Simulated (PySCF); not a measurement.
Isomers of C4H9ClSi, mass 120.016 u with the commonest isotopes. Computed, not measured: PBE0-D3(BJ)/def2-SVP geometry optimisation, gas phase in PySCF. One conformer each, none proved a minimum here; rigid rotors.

Question: Order these by dipole moment, largest first.
A. `[Cl:1][SiH:2]1[CH2:3][CH2:4][CH2:5][CH2:6]1` with Cl1–Si2–C3–C4 125°, Si2–C3–C4–C5 -33°, C3–C4–C5–C6 50°, C4–C5–C6–Si2 -39°
B. `[Cl:1][C@@H:2]1[CH2:3][CH2:4][SiH2:5][CH2:6]1` with Cl1–C2–C3–C4 -69°, C2–C3–C4–Si5 -32°, C3–C4–Si5–C6 8°, C4–Si5–C6–C2 17°
C. `[CH2:1]=[C:2]([CH2:3][SiH3:4])[CH2:5][Cl:6]` with C1–C2–C3–Si4 -96°, C1–C2–C5–Cl6 -121°

Answer: A (2.06 D), B (1.88 D), C (1.38 D).

Question: Order these by out-of-plane moment Σ m c² = (Ia + Ib − Ic)/2, largest first.
A. `[SiH3:1][C@H:2]1[CH2:3][C@H:4]([Cl:5])[CH2:6]1` with Si1–C2–C3–C4 99°, C2–C3–C4–Cl5 141°, C3–C4–C6–C2 -19°, Si1–C2–C6–C4 -99°
B. `[Cl:1][SiH:2]1[CH2:3][CH2:4][CH2:5][CH2:6]1` with Cl1–Si2–C3–C4 125°, Si2–C3–C4–C5 -33°, C3–C4–C5–C6 50°, C4–C5–C6–Si2 -39°
C. `[CH2:1]=[C:2]([CH2:3][SiH3:4])[CH2:5][Cl:6]` with C1–C2–C3–Si4 -96°, C1–C2–C5–Cl6 -121°
D. `[Cl:1][C@@H:2]1[CH2:3][CH2:4][SiH2:5][CH2:6]1` with Cl1–C2–C3–C4 -69°, C2–C3–C4–Si5 -32°, C3–C4–Si5–C6 8°, C4–Si5–C6–C2 17°

Answer: D (57.78 u·Å²), B (39.66 u·Å²), C (30.35 u·Å²), A (29.35 u·Å²).

Question: Order these by rotational constant B, largest first.
A. `[Cl:1][SiH:2]1[CH2:3][CH2:4][CH2:5][CH2:6]1` with Cl1–Si2–C3–C4 125°, Si2–C3–C4–C5 -33°, C3–C4–C5–C6 50°, C4–C5–C6–Si2 -39°
B. `[SiH3:1][C@H:2]1[CH2:3][C@H:4]([Cl:5])[CH2:6]1` with Si1–C2–C3–C4 99°, C2–C3–C4–Cl5 141°, C3–C4–C6–C2 -19°, Si1–C2–C6–C4 -99°
C. `[CH2:1]=[C:2]([CH2:3][SiH3:4])[CH2:5][Cl:6]` with C1–C2–C3–Si4 -96°, C1–C2–C5–Cl6 -121°
D. `[Cl:1][C@@H:2]1[CH2:3][CH2:4][SiH2:5][CH2:6]1` with Cl1–C2–C3–C4 -69°, C2–C3–C4–Si5 -32°, C3–C4–Si5–C6 8°, C4–Si5–C6–C2 17°

Answer: D (1806 MHz), A (1523 MHz), C (1253 MHz), B (1018 MHz).

| SMILES | point group | Ia (u·Å²) | Ib (u·Å²) | Ic (u·Å²) | κ | μa (D) | μb (D) | μc (D) |
| --- | --- | --- | --- | --- | --- | --- | --- | --- |
| Cl[C@@H]1CC[SiH2]C1 | C1 | 145.31 | 279.81 | 309.55 | -0.81 | 0.85 | 0.79 | 1.47 |
| C=C(C[SiH3])CCl | C1 | 156.38 | 403.47 | 499.16 | -0.78 | 0.91 | 0.93 | 0.43 |
| Cl[SiH]1CCCC1 | C1 | 119.87 | 331.77 | 372.32 | -0.88 | 2.02 | 0.04 | 0.40 |
| [SiH3][C@H]1C[C@H](Cl)C1 | Cs | 72.22 | 496.51 | 510.04 | -0.99 | 1.34 | 0.00 | 0.50 |

Cost: 4 timed runs behind this (PBE0-D3(BJ)/def2-SVP geometry optimisation; inputs of 15 atoms) took 47 s to 4.4 min of wall time each, on one thread (processor not recorded).
